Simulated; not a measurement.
C₇H₄BrCoO₂⁺, that is Co(C5H4Br)(CO)2 with one electron fewer, relaxed as a doublet with UKS r2SCAN-D4/def2-SVP, starting from the r2SCAN-D4/def2-SVP geometry of the neutral singlet. Force threshold 0.03 eV/Å.

Start:

```xyz
15

Co   -0.347    0.596    0.191
C     1.420   -0.458    0.077
Br    3.133    0.079    0.632
C     0.498   -1.208    0.880
C    -0.628   -1.451    0.056
C    -0.376   -0.892   -1.258
C     0.904   -0.291   -1.255
H     0.647   -1.507    1.916
H    -1.537   -1.973    0.356
H    -1.066   -0.924   -2.102
H     1.409    0.213   -2.077
C     0.274    2.055    0.873
O     0.701    3.024    1.330
C    -1.972    1.174    0.190
O    -3.060    1.561    0.191
```

| step | energy (eV) | largest force component (eV/Å) | SCF passes |
| --- | --- | --- | --- |
| 1 | -119057.4444 | 3.147 | 69 |
| 2 | -119057.6481 | 1.227 | 42 |
| 3 | -119057.8382 | 0.895 | 51 |
| 4 | -119057.8802 | 0.953 | 41 |
| 5 | -119057.9216 | 0.615 | 37 |
| 6 | -119057.9242 | 0.467 | 36 |
| 7 | -119057.9411 | 0.082 | 34 |
| 8 | -119057.9419 | 0.041 | 32 |
| 9 | -119057.9437 | 0.079 | 35 |
| 10 | -119057.9446 | 0.086 | 35 |
| 11 | -119057.9452 | 0.092 | 35 |
| 12 | -119057.9456 | 0.066 | 34 |
| 13 | -119057.9458 | 0.051 | 32 |
| 14 | -119057.9459 | 0.019 | 31 |

Force components are those of the run's own axes.

End:

```xyz
15

Co   -0.3829    0.5528    0.4409
C     1.4376   -0.5054    0.1799
Br    3.1469   -0.0766    0.7562
C     0.5085   -1.3419    0.8684
C    -0.6343   -1.4691    0.0378
C    -0.3783   -0.7622   -1.2105
C     0.8855   -0.1580   -1.1225
H     0.6426   -1.7513    1.8712
H    -1.5295   -2.0508    0.2663
H    -1.0627   -0.6998   -2.0588
H     1.3816    0.4550   -1.8763
C     0.3849    2.1752    0.6816
O     0.8934    3.1835    0.7965
C    -2.1067    1.0654    0.2602
O    -3.1867    1.3832    0.1090
```

By distances, no bond broke or formed. The bond that changes most is Co1–C12, from 1.73 to 1.81 Å (atoms count from 1).

No frequencies were taken in this run, so the end may be a saddle point.

Run time 51 s (2 threads of AMD EPYC 7R13 on a shared host and a share (18 GiB) of an NVIDIA H100 80GB HBM3), peak host memory 0.93 GiB.
